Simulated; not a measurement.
Rf1.6+, 102.4 electrons, occupied as [Rn] 5f14 6d1 7s1.4 (fractional occupations, a model configuration).

All-electron calculation, Dirac Kohn-Sham, BLYP, spin-unpolarised, spherical densities, finite nucleus; open shells fill j = l - 1/2 first; Fermi nuclear charge, rms radius 5.95 fm (estimated from 0.836 A^(1/3) + 0.57 fm). Program: a radial shooting solver on a logarithmic mesh with Libxc functionals.

Energy parts (Ry):
| part | energy |
|---|---|
| total | -77428.0592 |
| kinetic | 102717.0673 |
| electron-nucleus | -207133.9386 |
| Hartree | 28202.5944 |
| exchange-correlation | -1213.7822 |

Orbitals (lengths in bohr, moments of r in powers of bohr):
| orbital | occ. | eigenvalue (Ry) | <r^4> | <1/r> |
|---|---|---|---|---|
| 1s1/2 | 2 | -11549.98 | 9.893e-08 | 155.8 |
| 2s1/2 | 2 | -2266.739 | 0.00001250 | 40.68 |
| 2p1/2 | 2 | -2199.995 | 6.791e-06 | 40.87 |
| 2p3/2 | 4 | -1671.307 | 0.00001646 | 26.31 |
| 3s1/2 | 2 | -594.4109 | 0.0004451 | 14.53 |
| 3p1/2 | 2 | -562.7194 | 0.0003663 | 14.49 |
| 3p3/2 | 4 | -437.0816 | 0.0006946 | 10.61 |
| 3d3/2 | 4 | -387.3249 | 0.0004254 | 10.51 |
| 3d5/2 | 6 | -363.9854 | 0.0005050 | 9.848 |
| 4s1/2 | 2 | -162.5925 | 0.008541 | 6.223 |
| 4p1/2 | 2 | -147.5493 | 0.008392 | 6.126 |
| 4p3/2 | 4 | -112.8493 | 0.01469 | 4.802 |
| 4d3/2 | 4 | -89.21934 | 0.01439 | 4.632 |
| 4d5/2 | 6 | -83.21580 | 0.01660 | 4.396 |
| 4f5/2 | 6 | -52.08246 | 0.01470 | 4.168 |
| 4f7/2 | 8 | -50.37660 | 0.01572 | 4.080 |
| 5s1/2 | 2 | -39.19695 | 0.1336 | 2.846 |
| 5p1/2 | 2 | -32.79809 | 0.1511 | 2.737 |
| 5p3/2 | 4 | -23.48883 | 0.2687 | 2.223 |
| 5d3/2 | 4 | -14.14398 | 0.3952 | 2.007 |
| 5d5/2 | 6 | -12.78475 | 0.4657 | 1.909 |
| 6s1/2 | 2 | -6.58005 | 3.075 | 1.191 |
| 6p1/2 | 2 | -4.58615 | 4.724 | 1.068 |
| 6p3/2 | 4 | -3.07734 | 10.52 | 0.8452 |
| 5f5/2 | 6 | -2.32975 | 2.132 | 1.428 |
| 5f7/2 | 8 | -2.11013 | 2.489 | 1.384 |
| 7s1/2 | 1.4 | -1.21420 | 137.9 | 0.4283 |
| 6d3/2 | 1 | -1.06332 | 63.57 | 0.5594 |
| 6d5/2 | 0 | -0.97647 | 81.75 | 0.5220 |

The highest occupied level is 6d3/2 at -14.467 eV. The density falls to 0.001 e/bohr^3 at r = 4.29 bohr. Summed over all electrons, <r^2> = 63.54 bohr^2, which gives a Langevin (diamagnetic) susceptibility term of -50.3 x 10^-6 cm^3/mol. The electron density at the nucleus is 1.719e+07 e/bohr^3.

Cost: the run behind this took 0.2 s of wall time on one thread (processor not recorded).
